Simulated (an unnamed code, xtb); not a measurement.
One start, two levels: Mg2F4, start arrangement: two intended bridges, planar ring.

```xyz
6

Mg    -0.4589    -0.9728    -1.0239
Mg     0.4589     0.9728     1.0239
F     -1.0708    -2.2698    -2.3891
F      1.0708     2.2698     2.3891
F     -0.0812     1.1320    -1.0390
F      0.0812    -1.1320     1.0390
```
Charge 0, spin multiplicity 1.

With GFN2-xTB (xtb 6.7.1) the first stationary point (saddle of order 2, 73i, 33i cm⁻¹; D2h, probably held by the symmetry of the start) lies 27.9 kcal/mol below the start; after following the imaginary mode down by a further 3.07 kcal/mol, the network of the start is kept, and the end is three-dimensional, 6 bonds (2 F with 1 neighbour, 2 F with 2 neighbours, 2 Mg with 3 neighbours); point group C2h.

Question: What does B3LYP (VWN5)-D3(BJ)/def2-TZVP, restricted (unnamed code) give from the same start?

Answer: The same connectivity: the first stationary point (minimum) lies 43.0 kcal/mol below the start; the network of the start is kept, and the end is planar, 6 bonds (2 F with 1 neighbour, 2 F with 2 neighbours, 2 Mg with 3 neighbours); point group D2h.
Distances (Å): Mg1–F3 1.753, Mg1–F5 1.904, Mg1–F6 1.904, Mg2–F4 1.753, Mg2–F5 1.904, Mg2–F6 1.904; angles (°): F3–Mg1–F5 139.0, F3–Mg1–F6 139.0, F5–Mg1–F6 82.0, F4–Mg2–F5 139.0, F4–Mg2–F6 139.0, F5–Mg2–F6 82.0, Mg1–F5–Mg2 98.0, Mg1–F6–Mg2 98.0.  Bonds are judged by distance (1.2 times the sum of covalent radii, 1.32 for bridging hydrogen, 1.5 where pieces are held stiffly; atoms across a flat four-ring of two O, N, S or halogen bridges, and doubly bridged s-block atoms, are not joined).
